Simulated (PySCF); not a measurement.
Job file and geometry (Å, from GFN2-xTB) of an NMR shielding run on `C[C@@H](CCC#N)S(=O)(=O)[O-]`, [C$_{5}$H$_{8}$NO$_{3}$S]-, GIAO PBE0/pcSseg-1 NMR shielding, non-relativistic, gas phase (PySCF); density fitting, a coarse starting grid and PySCF grid level 2 are the driver's defaults:

```
{"job": {"kind": "nmr", "xc": "PBE0", "basis": "pcSseg-1"}, "charge": -1, "multiplicity": 1}
C     -1.493334     1.065744    -0.945216
C     -0.415437     0.098497    -0.522037
C      0.579438     0.701163     0.445871
C      1.724799    -0.278411     0.738231
C      2.681660    -0.314068    -0.321715
N      3.463821    -0.312126    -1.161454
S     -1.315331    -1.218803     0.415844
O     -0.316459    -2.257086     0.706404
O     -2.374737    -1.678636    -0.472591
O     -1.796354    -0.537500     1.615469
H     -2.210725     0.539581    -1.569639
H     -2.014293     1.404294    -0.051263
H     -1.095327     1.928409    -1.485219
H      0.066946    -0.383694    -1.371763
H      0.031875     0.878087     1.374997
H      0.974094     1.657033     0.075961
H      1.257277    -1.271963     0.851581
H      2.243326    -0.014205     1.664882
```

Problem. Write the output of this run.

Solution. 
```
coarse grid: 16336 points
cycle   1  E = -872.8204376650  dE =  2.163e+00  |g| = 1.346e+00  |ddm| = 4.144e+00
cycle   2  E = -872.2411378405  dE =  5.793e-01  |g| = 2.234e+00  |ddm| = 3.195e+00
cycle   3  E = -873.1333144998  dE = -8.922e-01  |g| = 2.893e-01  |ddm| = 2.211e+00
cycle   4  E = -873.1498834375  dE = -1.657e-02  |g| = 1.241e-01  |ddm| = 3.002e-01
cycle   5  E = -873.1524785160  dE = -2.595e-03  |g| = 5.522e-02  |ddm| = 1.130e-01
cycle   6  E = -873.1531333446  dE = -6.548e-04  |g| = 7.710e-03  |ddm| = 4.651e-02
cycle   7  E = -873.1531465923  dE = -1.325e-05  |g| = 2.089e-03  |ddm| = 8.850e-03
cycle   8  E = -873.1531474877  dE = -8.953e-07  |g| = 6.070e-04  |ddm| = 2.492e-03
final grid: 155384 points
cycle   9  E = -873.2449644098  dE = -3.778e-05  |g| = 1.191e-02  |ddm| = 3.358e-02
cycle  10  E = -873.2449317329  dE =  3.268e-05  |g| = 1.732e-02  |ddm| = 2.603e-02
cycle  11  E = -873.2449931634  dE = -6.143e-05  |g| = 2.191e-03  |ddm| = 1.649e-02
cycle  12  E = -873.2449940595  dE = -8.961e-07  |g| = 4.628e-04  |ddm| = 1.877e-03
cycle  13  E = -873.2449940893  dE = -2.983e-08  |g| = 2.769e-04  |ddm| = 4.826e-04
cycle  14  E = -873.2449941055  dE = -1.622e-08  |g| = 4.920e-05  |ddm| = 2.068e-04
cycle  15  E = -873.2449941060  dE = -4.547e-10  |g| = 1.938e-05  |ddm| = 5.527e-05
converged SCF energy = -873.2449941060

GIAO shielding tensors (ppm)
atom      isotropic    diamagn.    paramagn.     s11        s22        s33       span
  0 C      168.410     249.153     -80.744    151.434    165.227    188.569     37.134
  1 C      131.416     255.883    -124.467    114.818    125.557    153.875     39.057
  2 C      152.892     250.824     -97.932    141.699    148.621    168.355     26.655
  3 C      172.512     250.704     -78.192    162.272    171.697    183.567     21.295
  4 C       55.828     259.932    -204.103    -66.638    -57.944    292.067    358.705
  5 N      -14.220     342.805    -357.025   -183.607   -162.846    303.793    487.399
  6 S      179.351    1050.504    -871.152     51.462    228.238    258.354    206.892
  7 O      107.029     405.336    -298.307     78.007     97.869    145.211     67.205
  8 O      122.238     401.576    -279.338     96.365    111.748    158.602     62.237
  9 O      145.805     404.654    -258.849    106.851    135.130    195.434     88.583
 10 H       29.634      31.184      -1.550     24.031     29.199     35.672     11.641
 11 H       30.451      31.677      -1.226     26.516     30.091     34.746      8.230
 12 H       31.447      31.555      -0.108     26.931     29.148     38.261     11.330
 13 H       29.692      36.013      -6.321     26.546     29.912     32.619      6.073
 14 H       29.183      33.681      -4.498     25.552     28.936     33.060      7.507
 15 H       30.534      33.716      -3.182     25.260     30.635     35.708     10.448
 16 H       24.544      29.378      -4.834     15.444     22.464     35.725     20.281
 17 H       30.176      28.645       1.531     24.302     29.288     36.937     12.636
```

Problem. Turn these shieldings into chemical shifts. Referencing at the same level of theory: TMS for 13C (σref 186.93), 1H (σref 31.72); 15N (σref 267.73) against NH3; 33S (σref 503.73) against CS2; 17O (σref 336.08) vs H2O.

Solution. Averaging equivalent atoms: C 4: 131.1; C 1: 55.5; C 2: 34.0; C 0: 18.5; C 3: 14.4; N 5: 281.9; S 6: 324; O 7: 229.0; O 8: 213.8; O 9: 190.3; H 16: 7.17; H 14: 2.53; H 13: 2.02; H 17: 1.54; H 10/11/12: 1.21; H 15: 1.18 ppm. Experimental scales use liquid or dissolved standards, which lie at an offset from isolated NH3 (liquid NH3: subtract about 20 ppm) and H2O (liquid H2O: subtract about 36 ppm). Unscaled 15N shifts of sp2 nitrogen come out 20 to 40 ppm too high even then.

Size and cost of the density-fitted run: 217 basis functions, 68 s wall time on 1 thread of an Arm Neoverse N1, shared host.
